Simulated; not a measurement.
`C[O][GaH][SH]` + `[CH3][Zn][CH2]F` → `F[CH2][GaH][SH]` + `C[O][Zn][CH3]`  (redistribution)

Computed with an electronic-structure code on PBE0-D4/def2-TZVP structures; ΔE is electronic, products minus reactants. CCSD(T)/CBS is the MP2 limit (def2-TZVPP, def2-QZVPP) plus CCSD(T) − MP2 in def2-TZVPP, frozen cores. Functionals use def2-TZVPP. For Ga outer-core shells are correlated without core-valence functions, which leaves a few kJ/mol of doubt a bond. Scalar relativity is left out up to krypton. Each species was taken in one conformer, which may not be the lowest.

| level | ΔE (kJ/mol) | difference from CCSD(T)/CBS |
| --- | --- | --- |
| r2SCAN-D4 | 7.1 | 2.3 |
| ωB97X-V | 7.6 | 2.8 |
| PBE | 6.4 | 1.6 |
| PBE0 | 6.0 | 1.2 |
| MP2/def2-TZVPP | 9.8 | 5.0 |
| SCS-MP2/def2-TZVPP | 9.8 | 5.0 |
| CCSD/def2-TZVPP | 8.3 | 3.5 |
| CCSD(T)/def2-TZVPP | 9.5 | 4.7 |
| MP2/CBS(def2) | 5.1 | 0.3 |
| CCSD/CBS(def2) | 3.6 | -1.2 |
| CCSD(T)/CBS | 4.8 | 0 |

Largest T1 diagnostic among the species: 0.015.

In def2-TZVPP, CCSD(T) changes the Hartree–Fock value by +3.0 kJ/mol (the triples alone add +1.2 kJ/mol) and MP2 changes it by +3.3 kJ/mol.

CCSD(T)/CBS has its own doubt, a few kJ/mol and more with outer-core shells, so smaller differences from it don't rank the levels.

Wall-clock times of runs on species here: PBE0-D4/def2-TZVP vibrational analysis (2 runs), 92 s to 2.3 min each. They ran on 2 to 4 threads of AMD EPYC 7R13 (where recorded), plus one NVIDIA H100 GPU for one of the runs. Some shared hosts and GPUs; development build.
